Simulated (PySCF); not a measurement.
**Orbital picture of SiAt⁺**

RHF at R = 2.428 Å; basis Si def2-SVPD, At def2-SVPD with ECP60; scalar-relativistic core potentials; PySCF 2.14. State: ¹Σ⁺ (singlet), closed shell. Only the outer orbitals are listed, counted within each symmetry, core potentials removing the inner ones.

```json
{"orbital": "7σ", "occ.": "2", "ε (eV)": "-32.48", "on Si (%)": "9", "main shells (%)": "90 At s"}
{"orbital": "8σ", "occ.": "2", "ε (eV)": "-22.66", "on Si (%)": "71", "main shells (%)": "70 Si s, 21 At p"}
{"orbital": "9σ", "occ.": "2", "ε (eV)": "-16.47", "on Si (%)": "56", "main shells (%)": "43 At p, 37 Si p, 18 Si s"}
{"orbital": "4π", "occ.": "2", "ε (eV)": "-15.98", "on Si (%)": "13", "main shells (%)": "86 At p, 11 Si p"}
{"orbital": "4π", "occ.": "2", "ε (eV)": "-15.98", "on Si (%)": "13", "main shells (%)": "86 At p, 11 Si p"}
{"orbital": "5π", "occ.": "0", "ε (eV)": "-6.01", "on Si (%)": "84", "main shells (%)": "83 Si p, 11 At p"}
{"orbital": "5π", "occ.": "0", "ε (eV)": "-6.01", "on Si (%)": "84", "main shells (%)": "83 Si p, 11 At p"}
{"orbital": "10σ", "occ.": "0", "ε (eV)": "-3.18", "on Si (%)": "51", "main shells (%)": "37 Si p, 28 At p, 15 At s"}
```

Task: Which are the highest filled and the lowest empty level, where do they sit, and how wide is the gap?

Result: Highest filled 4π at -15.98 eV (in %: 86 At p, 11 Si p); lowest empty 5π at -6.01 eV (in %: 83 Si p, 11 At p); the gap at RHF is 9.97 eV.

- bond order (Mayer): 1.84
- ⟨S²⟩: 0.000
- charge on Si (Mulliken, basis-dependent): 0.76
- charge on Si (Löwdin, basis-dependent): 0.56
- dipole moment (positive dipole points towards At; it is taken about the centre of mass and depends on that origin): -5.85 D
- polarisability along the bond: 84.3 bohr³
- polarisability across the bond: 46.1 bohr³

Spin–orbit coupling is left out, which matters for elements this heavy, above all for dissociation energies.
